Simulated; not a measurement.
Results of a calculation; reference values are marked as such.
Isoelectronic series with 20 electrons, all held in the configuration [Ar] 4s2, which need not be the ground one along the series. Code: a radial shooting solver on a logarithmic mesh with Libxc functionals. Model: Dirac Kohn-Sham, BLYP, spin-unpolarised, spherical densities, point nucleus. Total energies (hartree) and orbital eigenvalues (eV):

ion	E (hartree)	4s1/2	3p3/2
Ca	-680.56861	-3.6143	-27.6225
Ni8+	-1493.60266	-120.5338	-264.5950
Kr16+	-2643.48380	-354.5461	-702.6366
Ru24+	-4141.20720	-704.1601	-1338.008
Te32+	-6002.49856	-1172.717	-2171.936
Nd40+	-8248.5172	-1765.556	-3206.918
Er48+	-10907.4105	-2490.060	-4446.311
Os56+	-14016.8108	-3356.169	-5894.240
Po64+	-17627.8980	-4377.320	-7555.565
U72+	-21812.3544	-5572.049	-9435.843
Fm80+	-26675.1702	-6966.892	-11541.22
Hs88+	-32380.7578	-8602.129	-13878.18
Lv96+	-39214.7569	-10544.96	-16452.79

Timing: 13 timed runs behind this needed 0.06 to 0.08 s of wall time each (median 0.07 s), on one thread (processor not recorded).
